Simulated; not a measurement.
Consider the redistribution: `N#C[Si](F)(F)F` + `B[Se][SiH2]C` → `B[Si](F)(F)F` + `C[SiH2][Se]C#N`.

Program: an electronic-structure code. Geometries: PBE0-D4/def2-TZVP. ΔE: electronic, gas phase. CBS: MP2 limit from def2 TZ/QZ plus the TZ coupled-cluster correction, frozen cores. Functionals use def2-TZVPP. B3LYP here is the variant with VWN-RPA as its local correlation; programs differ in this. For Se outer-core shells are correlated without core-valence functions, which leaves a few kJ/mol of doubt a bond. Scalar relativity is left out up to krypton. One conformer a species, not always the lowest.

Q: Is it downhill or uphill in electronic energy at CCSD(T)/CBS, and by how much? (Best estimate.)

A: the program gave: Uphill: ΔE = +166.8 kJ/mol.

Q: What do these levels give: r2SCAN-D4, ωB97M-V, PBE, r2SCAN, B3LYP, HF/def2-TZVPP, SCS-MP2/def2-TZVPP, CCSD/def2-TZVPP, CCSD(T)/def2-TZVPP, MP2/def2-QZVPP, SCS-MP2/def2-QZVPP, CCSD/CBS(def2)? (Estimate.)

A: the program gave: r2SCAN-D4 163.0, ωB97M-V 161.4, PBE 150.9, r2SCAN 163.0, B3LYP 153.7, HF/def2-TZVPP 159.3, SCS-MP2/def2-TZVPP 165.3, CCSD/def2-TZVPP 164.2, CCSD(T)/def2-TZVPP 165.6, MP2/def2-QZVPP 171.4, SCS-MP2/def2-QZVPP 166.1, CCSD/CBS(def2) 165.4 kJ/mol.

Largest T1 diagnostic among the species: 0.013.

In def2-TZVPP, CCSD(T) changes the Hartree–Fock value by +6.3 kJ/mol (the triples alone add +1.3 kJ/mol) and MP2 changes it by +11.4 kJ/mol. From PBE to PBE0 (25 % exact exchange), in def2-TZVPP and without D4, ΔE moves by +4.2 kJ/mol.

Wall times of runs on species here (6 to 11 atoms): PBE0-D4/def2-TZVPP single point (4 runs), 1.4 to 3.5 s each; B97M-V/def2-TZVPP single point (2 runs), 3.7 to 7 s each; PBE0-D4/def2-TZVP relaxation (4 runs), 12 to 51 s each; CCSD(T)/def2-TZVPP single point (4 runs), 18 s to 2.8 min each. They ran on 2 to 4 threads of Arm Neoverse V2 (where recorded). Some hosts were shared, so the times are rough. The program was a development build.
